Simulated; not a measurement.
The numbers below are computed, except where a source is named.
Species: Cr V. Configuration: [Ne] 3s2 3p(1/2: 1, 3/2: 4) 3d(3/2: 3, 5/2: 0) (not the ground configuration). Level of theory: Dirac Kohn-Sham, BLYP, spin-unpolarised, spherical densities, finite nucleus; Fermi nuclear charge, rms radius 3.6452 fm (a radial shooting solver on a logarithmic mesh with Libxc functionals).

Unscreened Slater integrals over Kohn-Sham orbitals (hartree). Large and small components are both included. Empty in this configuration: 3d5/2.

integral           value
F0(3d3/2,3d3/2)  0.89911
F2(3d3/2,3d3/2)  0.43018
F0(3d3/2,3p3/2)  0.93611
F2(3d3/2,3p3/2)  0.45303
G1(3d3/2,3p3/2)  0.55831
G3(3d3/2,3p3/2)  0.34293
F0(3d3/2,3p1/2)  0.93975
G1(3d3/2,3p1/2)  0.56141
F0(3d3/2,3s1/2)  0.95690
G2(3d3/2,3s1/2)  0.43006
F0(3d3/2,3d5/2)  0.89806
F2(3d3/2,3d5/2)  0.42976
G2(3d3/2,3d5/2)  0.42946
G4(3d3/2,3d5/2)  0.27017
F0(3p3/2,3p3/2)  0.98335
F2(3p3/2,3p3/2)  0.49546
F0(3p3/2,3p1/2)  0.98733
G2(3p3/2,3p1/2)  0.49709
F0(3p3/2,3s1/2)   1.0054
G1(3p3/2,3s1/2)  0.66872
F0(3p3/2,3d5/2)  0.93498
F2(3p3/2,3d5/2)  0.45260
G1(3p3/2,3d5/2)  0.55804
G3(3p3/2,3d5/2)  0.34275
F0(3p1/2,3p1/2)  0.99137
F0(3p1/2,3s1/2)   1.0096
G1(3p1/2,3s1/2)  0.67110
F0(3p1/2,3d5/2)  0.93861
G3(3p1/2,3d5/2)  0.34409
F0(3s1/2,3s1/2)   1.0296
F0(3s1/2,3d5/2)  0.95571
G2(3s1/2,3d5/2)  0.42968
F0(3d5/2,3d5/2)  0.89702
F2(3d5/2,3d5/2)  0.42934
F4(3d5/2,3d5/2)  0.27009

The run behind this took 0.11 s of wall time on one thread (processor not recorded).
